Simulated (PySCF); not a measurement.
**Electron correlation in Ir(3+) (iridium, charge +3)**

[Xe] 4f14 5d6, high-spin 5D determinant. Computed with PySCF 2.14 in aug-cc-pVTZ-PP with ECP60MDF, with scalar relativity through the core potential. Frozen: 5s2 5p6; 6 electrons correlated.

| level | correlation energy (mhartree) |
| --- | --- |
| CCSD | -104.94 |
| (T) | -2.05 |
| CCSD(T) | -106.99 |

Diagnostics: T1 = 0.0013, D1 = 0.0029, largest double amplitude 0.038.

Task: Is a single reference adequate?

Result: Yes, within this model without spin-orbit coupling: T1 lies below 0.03 and no double amplitude reaches 0.07.
